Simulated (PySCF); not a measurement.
Ga2(mu-F)2(H)4 (F₂Ga₂H₄), SMILES [F][GaH2].[F][GaH2] (of the two monomers; the molecule is their bridged dimer), neutral, multiplicity 1.

Geometry optimised at B3LYP-D3(BJ)/def2-SVP. The isomer is the one that the SMILES or the coordinates give; other isomers of the formula were not compared.

Two levels are set side by side: TDA-PBE/def2-SVPD (PySCF) and TDA-LC-ωPBE/def2-SVPD (PySCF). Vertical, same geometry. The lowest singlet is HOMO→LUMO 100 % with PBE and HOMO→LUMO 74 %, HOMO−1→LUMO+4 20 % with the other functional; states are paired by order. Differences are taken from unrounded values.

| quantity | TDA-LC-ωPBE |
|---|---|
| lowest singlet excitation (eV) | 7.21 |
| lowest triplet excitation (TDA) (eV) | 6.60 |
| first bright state (f over 0.05) (eV) | 8.96 |
| its oscillator strength | 0.70 |

Problem. What does TDA-PBE give, and how far is it from TDA-LC-ωPBE? (Estimate from the structure and the level; the computed values follow.)

Solution. 
```tsv
quantity	TDA-PBE	TDA-PBE minus TDA-LC-ωPBE
lowest singlet excitation (eV)	5.85	-1.36
lowest triplet excitation (TDA) (eV)	5.61	-0.99
first bright state (f over 0.05) (eV)	7.25	-1.71
its oscillator strength	0.15	-0.56
```

A lower first singlet is the usual sign of a functional without exact exchange. Differences between two approximate levels are no errors against the true value.

Rough cost on one machine, each run with all the roots and properties that it gave: TDA-LC-ωPBE against TDA-PBE about 3 times.
